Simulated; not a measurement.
Reaction (cleavage of the Sn–Si bond): `F[Si](F)(F)[SnH3]` + `CCN` → `CC[NH][SnH3]` + `F[SiH](F)F`

Program: an electronic-structure code. Geometries: PBE0-D4/def2-TZVP. ΔE: electronic, gas phase. CBS: MP2 limit from def2 TZ/QZ plus the TZ coupled-cluster correction, frozen cores. DFT in def2-TZVPP. def2 core potentials past Kr. For Sn outer-core shells are correlated without core-valence functions, which leaves a few kJ/mol of doubt a bond. One conformer a species, not always the lowest.

`F[Si](F)(F)[SnH3]`:

```xyz
8

F     0.365    0.863   -2.172
Si    0.787   -0.092   -0.982
F     2.271    0.293   -0.592
F     0.835   -1.560   -1.570
Sn   -0.805    0.093    1.006
H    -2.374   -0.330    0.501
H    -0.285   -0.964    2.233
H    -0.793    1.696    1.577
```

`CCN`:

Z-matrix (Å, degrees):
```
C
C 1 1.521
H 1 1.094 2 110.9
H 1 1.094 2 111.5 3 120.1
H 1 1.094 2 110.9 3 -119.7
N 2 1.454 1 115.8 3 59.8
H 2 1.095 1 109.6 3 -178.0
H 2 1.095 1 109.6 3 -62.3
H 6 1.013 2 110.3 1 -58.7
H 6 1.013 2 110.3 1 58.7
```

`CC[NH][SnH3]`:

```xyz
13

C     1.318   -1.510   -0.549
C     0.557   -0.198   -0.562
N    -0.284   -0.068    0.617
Sn   -1.622    1.454    0.687
H     1.928   -1.620   -1.449
H     0.626   -2.352   -0.487
H     1.988   -1.560    0.315
H     1.273    0.632   -0.683
H    -0.091   -0.170   -1.446
H     0.273   -0.134    1.460
H    -2.350    1.385    2.227
H    -2.734    1.155   -0.571
H    -0.880    2.984    0.440
```

`F[SiH](F)F`:

```xyz
5

F    -0.288    1.176    0.983
Si   -0.024   -0.032    0.010
F     1.496   -0.424    0.112
F    -0.310    0.448   -1.460
H    -0.874   -1.169    0.356
```

```
            species  BHLYP energy (Eh)
`F[Si](F)(F)[SnH3]`         -805.29164
              `CCN`         -135.14076
     `CC[NH][SnH3]`         -350.54509
       `F[SiH](F)F`         -589.87789
```

(1) Work out ΔE.

Largest T1 diagnostic among the species: 0.013.

Answers

(1) ΔE = (-350.54509) + (-589.87789) − (-805.29164) − (-135.14076) = 0.00942 Eh = +5.9 kcal/mol. CCSD(T)/CBS gives +4.2 kcal/mol.

From BLYP to BHLYP (50 % exact exchange), in def2-TZVPP and without D4, ΔE moves by −1.4 kcal/mol. Leaving LDA and LC-ωPBE aside and taking each functional with its dispersion term where it has one, the values, not all of them listed here, spread over 4.2 kcal/mol, from B2PLYP to PBE-D4.

Wall-clock times of runs on species here (5 to 13 atoms): PBE-D4/def2-TZVPP single point (4 runs), 1.2 to 3.2 s each on 2 to 4 threads; PBE0-D4/def2-TZVPP single point (4 runs), 1.2 to 3.5 s each on 2 to 4 threads; LC-wPBE/def2-TZVPP single point (2 runs), 2.5 to 3.2 s each on 4 threads; PBE0-D4/def2-TZVP relaxation (4 runs), 7.5 to 32 s each on 2 to 4 threads; PBE0-D4/def2-TZVP vibrational analysis (4 runs), 37 s to 3.5 min each on 2 to 4 threads; CCSD(T)/def2-TZVPP single point (4 runs), 19 s to 5.7 min each on 2 to 4 threads. The processor was Arm Neoverse V2 (where recorded). Some hosts were shared with other jobs. The program was a development build.
